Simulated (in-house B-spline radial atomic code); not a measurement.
Whole-atom quantities along the 89-electron series, configuration 1s2 2s2 2p6 3s2 3p6 3d10 4s2 4p6 4d10 4f14 5s2 5p6 5d10 5f5/2(6) 5f7/2(2) 6s2 6p1/2(1). Breit and QED terms are first order and not part of the total energy; the density at the nucleus is averaged over the nuclear charge. Computed with a radial B-spline atomic code at the basis-set limit: Dirac-Hartree-Fock, jj configuration that fills j = l - 1/2 first, finite nuclei.

For ions that NIST doesn't list, the configuration is carried over from the isoelectronic series.

| ion | Z | E/Z² (Eh) | Σ<r²> (bohr²) | n(0)/Z³ (bohr⁻³) | Lamb diamagnetic shielding (ppm) | repulsion over attraction | Breit energy (eV) | vacuum polarisation (eV) |
| --- | --- | --- | --- | --- | --- | --- | --- | --- |
| Lr14+ | 103 | -3.5488 | 21.603 | 12.266 | 17157.6 | 0.12403 | 1513.25 | -437.4 |
| Rf15+ | 104 | ? | ? | ? | ? | ? | ? | ? |
| Db16+ | 105 | -3.5935 | 19.571 | 13.73 | 17820.2 | 0.12126 | 1628.74 | -497.88 |
| Sg17+ | 106 | ? | ? | ? | ? | ? | ? | ? |
| Bh18+ | 107 | -3.6391 | 17.846 | 15.412 | 18514.9 | 0.11844 | 1752.03 | -567.36 |
| Hs19+ | 108 | -3.6622 | 17.077 | 16.376 | 18876 | 0.11701 | 1816.83 | -606.11 |
| Mt20+ | 109 | -3.6856 | 16.361 | 17.266 | 19244.4 | 0.11558 | 1883.67 | -646.91 |
| Ds21+ | 110 | -3.7092 | 15.692 | 18.266 | 19623.5 | 0.11414 | 1952.83 | -690.96 |
| Rg22+ | 111 | -3.7332 | 15.066 | 19.429 | 20014.5 | 0.11268 | 2024.49 | -738.82 |
| Cn23+ | 112 | -3.7576 | 14.479 | 20.621 | 20416.1 | 0.11122 | 2098.58 | -789.95 |
| Fl25+ | 114 | ? | ? | ? | ? | ? | ? | ? |
| Mc26+ | 115 | -3.8327 | 12.917 | 24.853 | 21697.5 | 0.10676 | 2337.15 | -968.61 |
| Lv27+ | 116 | -3.8586 | 12.454 | 26.449 | 22152 | 0.10526 | 2422.47 | -1037.4 |
| Ts28+ | 117 | -3.8849 | 12.016 | 28.227 | 22623 | 0.10374 | 2511.05 | -1112.04 |
| Og29+ | 118 | -3.9117 | 11.6 | 30.147 | 23110.6 | 0.10221 | 2603 | -1192.67 |

Question: Fill in the row of Rf15+.

Answer: E/Z² (Eh): -3.571; Σ<r²> (bohr²): 20.544; n(0)/Z³ (bohr⁻³): 12.973; Lamb diamagnetic shielding (ppm): 17485.1; repulsion over attraction: 0.12265; Breit energy (eV): 1570.06; vacuum polarisation (eV): -466.6.

Question: Fill in the row of Sg17+.

Answer: E/Z² (Eh): -3.6162; Σ<r²> (bohr²): 18.675; n(0)/Z³ (bohr⁻³): 14.542; Lamb diamagnetic shielding (ppm): 18163.3; repulsion over attraction: 0.11985; Breit energy (eV): 1689.37; vacuum polarisation (eV): -531.4.

Question: Fill in the row of Fl25+.

Answer: E/Z² (Eh): -3.8072; Σ<r²> (bohr²): 13.407; n(0)/Z³ (bohr⁻³): 23.298; Lamb diamagnetic shielding (ppm): 21256.3; repulsion over attraction: 0.10826; Breit energy (eV): 2254.74; vacuum polarisation (eV): -904.29.

Question: With what power of Z does the column «Σ<r²> (bohr²)» change over this range?

Answer: A fit of the logarithm of its size against log Z from Z = 103 to 118 has slope -4.55. Unscreened non-relativistic hydrogenic orbitals would give -2.

Timing: 15 timed runs behind this took 0.94 to 2 s of wall time each (median 1.5 s), on one thread (processor not recorded).
